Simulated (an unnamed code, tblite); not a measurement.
Removing and adding an electron: C₁₈H₂₄, a nanocrystal cut from hexagonal diamond. The state is a singlet with charge 0. Geometry: r2SCAN-D4/def2-SVP. The unnamed code, gas phase; energy differences of separate SCF runs; the oxidised species was run as a doublet alone; the reduced species was run as a doublet alone.

```xyz
42

C     1.4777   -2.5589   -0.5583
C    -0.0056   -2.9810   -0.3963
C     1.6054   -1.0438   -0.3760
C     0.7529   -0.3099   -1.4239
C    -0.8639   -1.7467   -0.1048
C    -0.7497   -0.7375   -1.2588
C     0.8656    1.2143   -1.2587
C     0.0088    1.9240   -2.3111
C    -1.6038    0.5115   -0.9871
C    -1.4745    1.5026   -2.1474
C     1.1145   -0.6351    1.0223
C    -0.3881   -1.0630    1.1873
C     1.2330    0.8838    1.2275
C     0.3865    1.5865    0.1538
C    -1.2362    0.1806    1.4991
C    -1.1160    1.1587    0.3192
C     0.7382    1.2682    2.6249
C    -0.7447    0.8453    2.7882
H     1.8623   -2.8424   -1.5528
H     2.1168   -3.0720    0.1805
H    -0.3763   -3.4779   -1.3091
H    -0.1211   -3.7101    0.4238
H     2.6618   -0.7387   -0.4916
H     1.1131   -0.5860   -2.4320
H    -1.9224   -2.0436    0.0122
H    -1.1074   -1.2178   -2.1880
H     1.9241    1.5128   -1.3716
H     0.3818    1.6716   -3.3184
H     0.1232    3.0160   -2.2014
H    -2.6602    0.2080   -0.8675
H    -1.8568    1.0371   -3.0718
H    -2.1146    2.3800   -1.9528
H     1.7356   -1.1461    1.7807
H    -0.4847   -1.7785    2.0245
H     2.2905    1.1832    1.1071
H     0.4819    2.6800    0.2851
H    -2.2937   -0.1220    1.6114
H    -1.7383    2.0478    0.5296
H     1.3731    0.7824    3.3853
H     0.8564    2.3557    2.7691
H    -0.8642    0.1434    3.6312
H    -1.3808    1.7174    3.0166
```

The xTB rows come from tblite. Single mean-field runs in def2-TZVP are fitted with def2-universal-jkfit.

Problem. Estimate orbital energies and vertical ionisation energies and electron affinities at: GFN1-xTB; GFN2-xTB; PBE-D4/def2-TZVP; PBE0-D4/def2-TZVP; BHLYP-D4/def2-TZVP.

Solution. 
| level | −HOMO (eV) | vertical IE (eV) | −LUMO (eV) | vertical EA (eV) | HOMO–LUMO gap (eV) | IE − EA (eV) | remarks |
| --- | --- | --- | --- | --- | --- | --- | --- |
| GFN1-xTB | 11.45 | 13.53 | 3.20 | 1.32 | 8.25 | 12.21 | – |
| GFN2-xTB | 10.32 | 12.34 | -0.65 | -2.66 | 10.97 | 15.00 | – |
| PBE-D4/def2-TZVP | 5.80 | – | 0.19 | -1.24 | 5.61 | – | HOMO above zero (-1 doublet) |
| PBE0-D4/def2-TZVP | 7.00 | 8.47 | -0.61 | -1.61 | 7.60 | 10.09 | HOMO above zero (-1 doublet) |
| BHLYP-D4/def2-TZVP | 8.19 | 8.97 | -1.25 | -1.90 | 9.44 | 10.87 | HOMO above zero (-1 doublet) |

Relaxing the oxidised species (r2SCAN-D4/def2-SVP) changes its energy by -0.27 eV at PBE0-D4/def2-TZVP, so the adiabatic ionisation energy to this nearest minimum is 8.20 eV.  Run but left out: PBE-D4/def2-TZVP (charge +1 doublet: an occupied level 0.00 eV above an empty one).   A HOMO above zero means that the electron is unbound at that level or that self-interaction error raises the level; the energy of removing that electron tells which. Raw xTB energy differences between charge states are shifted by several eV; the methods need an empirical correction for them. Sets without diffuse functions give affinities that are too small. A negative affinity means that the extra electron isn't bound; its size then hangs on the basis.

Wall-clock times with 42 atoms in the input: PBE-D4/def2-TZVP single point in the unnamed code (2 runs), 13 to 15 s each on one NVIDIA H100 GPU, with 2 threads; PBE0-D4/def2-TZVP single point in the unnamed code (4 runs), 7.5 to 27 s each on one NVIDIA H100 GPU, with 2 threads; BHLYP-D4/def2-TZVP single point in the unnamed code (3 runs), 6.5 to 27 s each on one NVIDIA H100 GPU, with 2 threads. They ran on 2 threads of AMD EPYC 7R13, plus one NVIDIA H100 GPU. Each time covers all that its run computed. The hosts and some GPUs were shared, and the unnamed code was a development build.
